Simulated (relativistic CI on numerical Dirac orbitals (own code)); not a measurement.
**Radial parameters of Cf84+**

Method of calculation: Dirac-Coulomb-Breit CI, orbitals from a KLI potential per configuration, model QED (radiative potential, 1s self-energy scaled to tabulated hydrogen-like ionisation energies), unscaled Slater integrals (own radial code, finite nucleus).

Slater integrals F^k, G^k are unscaled and averaged over j, outside the closed core [Ne]; ζ comes from projecting the Hamiltonian with its Breit term on Σ l·s of the shell.

- 3s2 3p2: F^2(3p,3p) = 751460, ζ(3p) = 7.8087e+06 cm⁻¹; <r>(3p) = 0.1268, <r^2>(3p) = 0.01879 (bohr units).
- 3s2 3p 3d: ζ(3p) = 7.8074e+06, F^2(3p,3d) = 766580, G^1(3p,3d) = 797060, G^3(3p,3d) = 536040, ζ(3d) = 955570 cm⁻¹; <r>(3p) = 0.1268, <r^2>(3p) = 0.01881, <r>(3d) = 0.1148, <r^2>(3d) = 0.01519 (bohr units).
- 3s 3p3: F^2(3p,3p) = 751350, G^1(3s,3p) = 975270, ζ(3p) = 7.8099e+06 cm⁻¹; <r>(3s) = 0.1252, <r^2>(3s) = 0.01805, <r>(3p) = 0.1268, <r^2>(3p) = 0.0188 (bohr units).

Averages of the first 10 configurations, taken without configuration mixing, which lowers the lowest level and can move excited configurations by several eV; other configurations of the list can lie among them:

| Configuration | Parity | States | Average energy above the lowest level (eV) |
| --- | --- | --- | --- |
| 3s2 3p2 | even | 15 | 1930.2 |
| 3s2 3p 3d | odd | 60 | 2920.0 |
| 3s 3p3 | odd | 40 | 3180.7 |
| 3s2 3d2 | even | 45 | 3922.6 |
| 3p4 | even | 15 | 4465.3 |
| 3s 3p2 3d | even | 300 | 4155.6 |
| 3p2 3d2 | even | 675 | 6398.3 |
| 3s 3p 3d2 | odd | 540 | 5143.4 |
| 3p3 3d | odd | 200 | 5425.4 |
| 3s2 3d 4s | even | 20 | 8098.4 |

Time and hardware: the run behind this took 0.77 s on one thread (processor not recorded).
